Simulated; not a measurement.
Computed with an electronic-structure code on PBE0-D4/def2-TZVP structures; ΔE is electronic, products minus reactants. CCSD(T)/CBS is the MP2 limit (def2-TZVPP, def2-QZVPP) plus CCSD(T) − MP2 in def2-TZVPP, frozen cores. This one scheme is used for every species. DFT in def2-TZVPP. B3LYP here is the variant with VWN-RPA as its local correlation; programs differ in this. HSE06 is defined as in plane-wave codes.

Reaction (cleavage of the Si–B bond): `B[SiH2]C#N` + HCl → `N#C[SiH2]Cl` + BH₃

```json
{"level": "LDA (SPW92)", "ΔE (kJ/mol)": "-80.3", "difference from CCSD(T)/CBS": "20.2"}
{"level": "PBE-D4", "ΔE (kJ/mol)": "-86.7", "difference from CCSD(T)/CBS": "13.8"}
{"level": "revPBE-D4", "ΔE (kJ/mol)": "-88.7", "difference from CCSD(T)/CBS": "11.8"}
{"level": "BLYP-D4", "ΔE (kJ/mol)": "-96.2", "difference from CCSD(T)/CBS": "4.3"}
{"level": "B97M-V", "ΔE (kJ/mol)": "-95.5", "difference from CCSD(T)/CBS": "5.0"}
{"level": "PBE0-D4", "ΔE (kJ/mol)": "-92.1", "difference from CCSD(T)/CBS": "8.4"}
{"level": "B3LYP-D4", "ΔE (kJ/mol)": "-99.6", "difference from CCSD(T)/CBS": "0.9"}
{"level": "r2SCANh-D4", "ΔE (kJ/mol)": "-98.7", "difference from CCSD(T)/CBS": "1.8"}
{"level": "r2SCAN0-D4", "ΔE (kJ/mol)": "-100.2", "difference from CCSD(T)/CBS": "0.3"}
{"level": "BHLYP-D4", "ΔE (kJ/mol)": "-106.4", "difference from CCSD(T)/CBS": "-5.9"}
{"level": "CAM-B3LYP-D4", "ΔE (kJ/mol)": "-100.5", "difference from CCSD(T)/CBS": "0.0"}
{"level": "ωB97X-V", "ΔE (kJ/mol)": "-99.1", "difference from CCSD(T)/CBS": "1.4"}
{"level": "ωB97M-V", "ΔE (kJ/mol)": "-103.7", "difference from CCSD(T)/CBS": "-3.2"}
{"level": "B2PLYP", "ΔE (kJ/mol)": "-103.7", "difference from CCSD(T)/CBS": "-3.2"}
{"level": "PBE-QIDH", "ΔE (kJ/mol)": "-101.1", "difference from CCSD(T)/CBS": "-0.6"}
{"level": "PBE", "ΔE (kJ/mol)": "-86.2", "difference from CCSD(T)/CBS": "14.3"}
{"level": "revPBE", "ΔE (kJ/mol)": "-87.2", "difference from CCSD(T)/CBS": "13.3"}
{"level": "BLYP", "ΔE (kJ/mol)": "-94.9", "difference from CCSD(T)/CBS": "5.6"}
{"level": "r2SCAN", "ΔE (kJ/mol)": "-97.7", "difference from CCSD(T)/CBS": "2.8"}
{"level": "B3LYP", "ΔE (kJ/mol)": "-98.7", "difference from CCSD(T)/CBS": "1.8"}
{"level": "r2SCANh", "ΔE (kJ/mol)": "-98.7", "difference from CCSD(T)/CBS": "1.8"}
{"level": "r2SCAN0", "ΔE (kJ/mol)": "-100.1", "difference from CCSD(T)/CBS": "0.4"}
{"level": "HSE06", "ΔE (kJ/mol)": "-91.8", "difference from CCSD(T)/CBS": "8.7"}
{"level": "BHLYP", "ΔE (kJ/mol)": "-105.4", "difference from CCSD(T)/CBS": "-4.9"}
{"level": "CAM-B3LYP", "ΔE (kJ/mol)": "-100.1", "difference from CCSD(T)/CBS": "0.4"}
{"level": "LC-ωPBE", "ΔE (kJ/mol)": "-94.2", "difference from CCSD(T)/CBS": "6.3"}
{"level": "RPA@PBE/def2-TZVPP", "ΔE (kJ/mol)": "-97.5", "difference from CCSD(T)/CBS": "3.0"}
{"level": "HF/def2-SVP", "ΔE (kJ/mol)": "-107.9", "difference from CCSD(T)/CBS": "-7.4"}
{"level": "MP2/def2-SVP", "ΔE (kJ/mol)": "-102.9", "difference from CCSD(T)/CBS": "-2.4"}
{"level": "CCSD/def2-SVP", "ΔE (kJ/mol)": "-93.6", "difference from CCSD(T)/CBS": "6.9"}
{"level": "CCSD(T)/def2-SVP", "ΔE (kJ/mol)": "-92.8", "difference from CCSD(T)/CBS": "7.7"}
{"level": "MP2/def2-TZVPP", "ΔE (kJ/mol)": "-109.8", "difference from CCSD(T)/CBS": "-9.3"}
{"level": "SCS-MP2/def2-TZVPP", "ΔE (kJ/mol)": "-109.3", "difference from CCSD(T)/CBS": "-8.8"}
{"level": "CCSD/def2-TZVPP", "ΔE (kJ/mol)": "-98.2", "difference from CCSD(T)/CBS": "2.3"}
{"level": "CCSD(T)/def2-TZVPP", "ΔE (kJ/mol)": "-97.7", "difference from CCSD(T)/CBS": "2.8"}
{"level": "HF/def2-QZVPP", "ΔE (kJ/mol)": "-114.1", "difference from CCSD(T)/CBS": "-13.6"}
{"level": "MP2/def2-QZVPP", "ΔE (kJ/mol)": "-111.6", "difference from CCSD(T)/CBS": "-11.1"}
{"level": "SCS-MP2/def2-QZVPP", "ΔE (kJ/mol)": "-111.0", "difference from CCSD(T)/CBS": "-10.5"}
{"level": "HF/CBS(def2)", "ΔE (kJ/mol)": "-114.2", "difference from CCSD(T)/CBS": "-13.7"}
{"level": "CCSD/CBS(def2)", "ΔE (kJ/mol)": "-101.1", "difference from CCSD(T)/CBS": "-0.6"}
{"level": "CCSD(T)/CBS", "ΔE (kJ/mol)": "-100.5", "difference from CCSD(T)/CBS": "0"}
```

Largest T1 diagnostic among the species: 0.013.

At CCSD(T), def2-SVP lies +7.7 kJ/mol from the extrapolated value and def2-TZVPP +2.8 kJ/mol. From BLYP to BHLYP (50 % exact exchange), in def2-TZVPP and without D4, ΔE moves by −10.4 kJ/mol.

CCSD(T)/CBS has its own doubt, a few kJ/mol and more with outer-core shells, so smaller differences from it don't rank the levels.

Wall times of runs on species here (2 to 8 atoms): CCSD(T)/def2-SVP single point (4 runs), 0.1 to 3.2 s each; BHLYP-D4/def2-TZVPP single point (4 runs), 0.25 to 3.9 s each; B3LYP-D4/def2-TZVPP single point (4 runs), 0.25 to 6 s each; B97M-V/def2-TZVPP single point (4 runs), 0.7 to 16 s each; wB97M-V/def2-TZVPP single point (4 runs), 0.8 to 17 s each; PBE0-D4/def2-TZVP vibrational analysis (4 runs), 1.5 s to 2.3 min each. They ran on 2 threads of Arm Neoverse N1 (where recorded). Some hosts were shared, and the program was a development build.
